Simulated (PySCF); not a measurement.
**One change at a time: excitation energies**

Method used: TDDFT CAM-B3LYP/def2-SVPD, vertical, gas phase, core orbitals frozen in the response (PySCF 2.14.0, density-fitted response routines). Geometries: GFN2-xTB; one conformer of each isolated species. Triplets are in the Tamm–Dancoff approximation. 'Strongest' means the level of largest summed f among the lowest 8 singlets; it needn't be the same kind of state in each.

Parent: `C=C([SiH3])C=O`, with lowest singlet excitation energy 3.83 eV, lowest triplet energy 3.31 eV, LUMO energy -0.94 eV, energy of the strongest computed level 6.27 eV. Its spectrum: 324 nm (f 0.001); 208 nm (f 0.001); 198 nm (f 0.332); 177 nm (f 0.000); 168 nm (f 0.000).

Shifts from the parent:

```
                     change                 SMILES  Δ S1 (eV)  Δ T1 (eV)  Δ LUMO (eV)  Δ strongest (eV)
     H on Si replaced by SH        C=C(C=O)[SiH2]S      +0.05      +0.05        -0.23             -0.02
  H on Si replaced by SSiH3  C=C(C=O)[SiH2]S[SiH3]      +0.04      +0.05        -0.17             -0.03
      H on Si replaced by F        C=C(C=O)[SiH2]F      +0.04      +0.05        -0.21             +0.02
   H on Si replaced by CH2F       C=C(C=O)[SiH2]CF      +0.01      +0.01        -0.20             -0.12
   H on Si replaced by SCH3       C=C(C=O)[SiH2]SC      -0.01      +0.02        -0.13             -0.09
   H on Si replaced by COOH   C=C(C=O)[SiH2]C(=O)O      +0.04      +0.05        -0.15             +0.06
H on Si replaced by ethynyl      C#C[SiH2]C(=C)C=O      +0.03      +0.03        -0.03             -0.01
```

Q: Predict the same shifts for this change: H on Si replaced by NH2 (`C=C(C=O)[SiH2]N`).

A: Δ lowest singlet excitation energy -0.02 eV, Δ lowest triplet energy -0.01 eV, Δ LUMO energy +0.11 eV, Δ energy of the strongest computed level -0.01 eV. Spectrum: 3.81 eV (f 0.001); 5.46 eV (f 0.002); 6.11 eV (f 0.011); 6.26 eV (f 0.278); 6.46 eV (f 0.052). No change lowers S1 by more than 0.03 eV, and it rises most with H on Si replaced by SH (+0.05 eV). S1 is simply the lowest singlet of each species and needn't be the same kind of state throughout.

Lowest levels of each derivative:
- `C=C(C=O)[SiH2]S`: 3.88 eV (f 0.001); 5.09 eV (f 0.002); 6.01 eV (f 0.000)
- `C=C(C=O)[SiH2]S[SiH3]`: 3.87 eV (f 0.001); 5.10 eV (f 0.002); 5.96 eV (f 0.000)
- `C=C(C=O)[SiH2]F`: 3.87 eV (f 0.001); 5.96 eV (f 0.001); 6.29 eV (f 0.357)
- `C=C(C=O)[SiH2]CF`: 3.84 eV (f 0.001); 5.79 eV (f 0.028); 6.15 eV (f 0.209)
- `C=C(C=O)[SiH2]SC`: 3.82 eV (f 0.002); 4.44 eV (f 0.018); 5.68 eV (f 0.008)
- `C=C(C=O)[SiH2]C(=O)O`: 3.87 eV (f 0.001); 5.19 eV (f 0.004); 5.54 eV (f 0.008)
- `C#C[SiH2]C(=C)C=O`: 3.86 eV (f 0.001); 5.87 eV (f 0.001); 6.18 eV (f 0.000)
- `C=C(C=O)[SiH2]N`: 3.81 eV (f 0.001); 5.46 eV (f 0.002); 6.11 eV (f 0.011)

Time and hardware: 9 timed runs behind this (TDDFT CAM-B3LYP/def2-SVPD; inputs of 11 to 15 atoms) needed 19 s to 2.9 min of wall time each (median 52 s), on one thread of various Arm Neoverse and Intel Xeon processors. The hosts were shared with other jobs, which can slow a run.
